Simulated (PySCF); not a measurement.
# Structure from NMR data

Molecular formula: C7H5BrO2. Simulated spectra:

¹H NMR (500 MHz, computed): δ 7.69 (m, 1H), 7.45 (m, 1H), 7.01 (m, 1H), 6.21 (m, 1H), 5.95 (m, 1H).

¹³C{¹H} NMR (computed): δ 170.8, 152.4, 143.7, 139.9, 134.8, 129.6, 115.3.

- PBE0-D3(BJ)/def2-SVP geometry
- σ from GIAO-PBE0/pcSseg-1
- run in PySCF 2.14
- no relativistic terms, a single conformation, no solvent

References, each an isolated molecule treated in the same way: ¹H (σref 31.27) and ¹³C (σref 184.41) vs TMS.

Task: What is the structure?

Result: 
- Rings plus π bonds: 5 (1 ring in the answer).
- 7 carbon signals for 7 carbons: no two carbons are equivalent.
- Carbon types of the structure: 3 × C, 3 × CH, 1 × CH2, which accounts for all hydrogens.
- δC 170.8: carbonyl carbon.
- δC 152.4: aromatic CH next to the ring oxygen.
- δC 143.7: substituted aromatic carbon next to the ring oxygen.
- δC 139.9: substituted aromatic carbon.
- δC 134.8: alkene CH; as expected for a trigonal carbon in a double bond.
- δC 129.6: terminal =CH2 carbon; as expected for a trigonal carbon in a double bond.
- δC 115.3: aromatic CH.

The compound is `InChI=1S/C7H5BrO2/c1-2-5-3-4-10-6(5)7(8)9/h2-4H,1H2`.

The data come from this structure; uniqueness wasn't tested.

The calculation has no spin–orbit term, so carbons bonded to Br come out too deshielded (the heavy-atom effect is absent). Shifts are as computed. Against solution values, carbons near 30 ppm lie about +2 ppm off and those near 130 ppm about +5 ppm; carbons on Br a further +13 ppm (rms about the fit 1.9 ppm; single classes can miss by 10 ppm). Of 1328 compounds with measured shifts, 309 miss one by over three times the rms of a fit or turn the order of signals round; such compounds aren't used in these exercises. Signals without a measured value on file couldn't be tested in this way; 1H shifts scatter by 0.2 ppm about their fit, and single ones miss by 0.5 ppm. No couplings were computed; multiplicities are counted from neighbouring protons, with m where these are inequivalent, close in shift, in a saturated or five-membered ring or joined by F or P, and br s for small geminal =CH2 splittings.

Run time: the PBE0/pcSseg-1 NMR shielding run behind this (15 atoms in its input) took 44 s on one thread of Arm Neoverse V2, with a peak memory of 1 GiB. The host was shared with other jobs.
